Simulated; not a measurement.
Reactions of C₂H₁₀Si₂ (`CC[SiH2][SiH3]`).

Gas-phase electronic energies from the program, PBE0-D4/def2-TZVP geometries. CCSD(T)/CBS is the MP2 limit (def2-TZVPP, def2-QZVPP) plus CCSD(T) − MP2 in def2-TZVPP, frozen cores. This one scheme is used for every species. Functionals use def2-TZVPP. def2 core potentials past Kr. For Ge, In, Sc outer-core shells are correlated without core-valence functions, which leaves a few kJ/mol of doubt a bond. Scalar relativity is left out up to krypton. One conformer a species, not always the lowest.

```tsv
reaction	HF/CBS(def2) (kcal/mol)	ωB97M-V (kcal/mol)
`CC[SiH2][SiH3]` + `C[NH][GeH3]` → `C[N]([SiH3])[GeH3]` + `CC[SiH3]`	-16.0	-13.6
`CC[SiH2][SiH3]` + SiH₄ → trisilane + ethane	-3.7	-3.3
`CC[SiH2][SiH3]` + `[OH][AlH][CH2]F` → `F[CH2][AlH][O][SiH3]` + `CC[SiH3]`	-33.6	-25.8
`CC[SiH2][SiH3]` + `O[SiH2]S` → `[SiH3][SiH2]O[SiH2]S` + ethane	-30.8	-25.2
`CC[SiH2][SiH3]` + `C[NH][InH2]` → `CC[N](C)[InH2]` + disilane	12.8	12.1
`CC[SiH2][SiH3]` + `C#CC=C` → `C#C/C=C\[SiH3]` + `CC[SiH3]`	-0.8	-0.2
`CC[SiH2][SiH3]` + `[OH][Sc]([F])[F]` → `[F][Sc]([F])[O][SiH3]` + `CC[SiH3]`	-33.9	-25.9
`CC[SiH2][SiH3]` + NH₃ → `CC[SiH2]N` + SiH₄	-16.2	-12.2
`CC[SiH2][SiH3]` + PH₃ → `CC[SiH2]P` + SiH₄	-5.6	-5.5
`CC[SiH2][SiH3]` + H₂O → `OC[SiH2][SiH3]` + CH₄	11.6	13.0
```

Task: Give the CCSD(T)/CBS values in the same order. (Estimate.)

Result: The calculation gave: -13.1, -4.3, -25.2, -25.6, 10.9, 0.7, -26.3, -10.7, -5.3, 14.9 kcal/mol.

Largest T1 diagnostic: 0.017, for `[OH][Sc]([F])[F]`.

Wall times of runs on species here (3 to 15 atoms): PBE0-D4/def2-TZVPP single point (25 runs), 0.2 to 20 s each; PBE0-D4/def2-TZVP vibrational analysis (21 runs), 0.8 s to 9.5 min each. They ran on 2 to 8 threads of various AMD EPYC, Arm Neoverse and Intel Xeon processors (where recorded). Some hosts were shared, so the times are rough. The program was a development build.
